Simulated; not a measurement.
Correlation energies from several functionals, in hartree. Species: Yb [Xe] 4f14 6s2; H 1s1. Calculated with a radial shooting solver on a logarithmic mesh with Libxc functionals: non-relativistic Kohn-Sham, exchange-only B88, spin-polarised, spherical densities, point nucleus. Every spin shell is full or empty, so the densities are truly spherical. Functionals are evaluated on that one density, not self-consistently.

\begin{tabular}{lrr}
functional & Yb & H \\ \hline
PW92 & -7.1073 & -0.021969 \\
VWN5 & -7.1369 & -0.021929 \\
PBE & -4.1245 & -0.0056752 \\
LYP & -3.7345 & 0 \\
P86 & -4.6508 & -0.0023473 \\
OP (B88) & -3.6456 & 0 \\
TPSS & -4.1251 & 0 \\
revTPSS & -4.1653 & 0 \\
B95 & -5.1130 & 0 \\
\end{tabular}

Run times: of two timed runs behind this, the shorter took 0.06 s of wall time and the longer 0.26 s, on one thread (processor not recorded).
